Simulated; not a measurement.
C$_{2}$H$_{3}$F$_{3}$Ge (`C=[CH][Ge]([F])([F])[F]`). Total charge 0; spin multiplicity 1. All single points use the PBE0-D4/def2-TZVP geometry. It is one conformer, not always the lowest.

```xyz
9

C     0.560   -1.114    0.981
C     0.790   -0.047    0.227
Ge   -0.632    0.771   -0.738
F    -2.111   -0.054   -0.469
F    -0.406    0.799   -2.435
F    -0.918    2.407   -0.318
H     1.361   -1.591    1.537
H    -0.427   -1.554    1.074
H     1.782    0.384    0.142
```

Task: What is the dipole moment at r2SCAN/def2-TZVPP? (Estimate.)

Result: Computed: 3.85 D, with components (2.59, -1.92, 2.09) D in this frame, pointing from negative to positive charge.

Task: And with PBE, B3LYP, ωB97M-V? (Best estimate.)

Result: the program gave: PBE 3.74 D, B3LYP 3.91 D, ωB97M-V 3.89 D.

Task: Give the Mulliken charges with r2SCAN, B3LYP, PBE in def2-TZVPP. (Best estimate.)

Result: the program gave:
```csv
atom,r2SCAN,B3LYP,PBE
C1,-0.09,-0.16,-0.14
C2,-0.26,-0.26,-0.23
Ge3,1.10,1.10,0.97
F4,-0.35,-0.35,-0.31
F5,-0.35,-0.35,-0.31
F6,-0.35,-0.35,-0.31
H7,0.10,0.13,0.12
H8,0.10,0.13,0.11
H9,0.10,0.13,0.11
```

B3LYP here is the variant with VWN-RPA as its local correlation; programs differ in this.

Wall times of runs on this molecule (9 atoms): PBE0-D4/def2-TZVPP single point, 2.2 s; B97M-V/def2-TZVPP single point, 4.9 s; wB97M-V/def2-TZVPP single point, 7.5 s; PBE0-D4/def2-TZVP relaxation, 22 s; PBE0-D4/def2-TZVP vibrational analysis, 2.1 min. They ran on 4 threads of Intel Xeon Platinum 8488C. The hosts were shared with other jobs. The program was a development build.
